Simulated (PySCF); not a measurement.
HFSi, charge +1, quartet, at a GFN2-xTB geometry of the parent state (a state made from the parent by changing its charge; the spin is typed, not shown lowest).

Here is a job for PySCF.
```python
from pyscf import gto, scf, dft

mol = gto.M(
    atom='''
Si   -0.24845443   -0.32714290    0.45770159
H    -0.88585188   -1.16646728   -0.57945722
F     0.48491266    0.63849643   -0.64759612
''',
    basis='6-31g**',
    charge=1,
    spin=3,
    verbose=3,
)

mf = dft.UKS(mol)
mf.xc = 'r2scan'
mf.kernel()
mf.analyze()
```

What does this run give for the HOMO energy, total energy, nuclear repulsion energy?


```
Item                             Value
------------------------  ------------
HOMO energy                  -12.22 eV
total energy              -389.2796 Eh
nuclear repulsion energy    47.7490 Eh
```

These values belong to the state on which the SCF converged, which isn't shown to be the lowest.
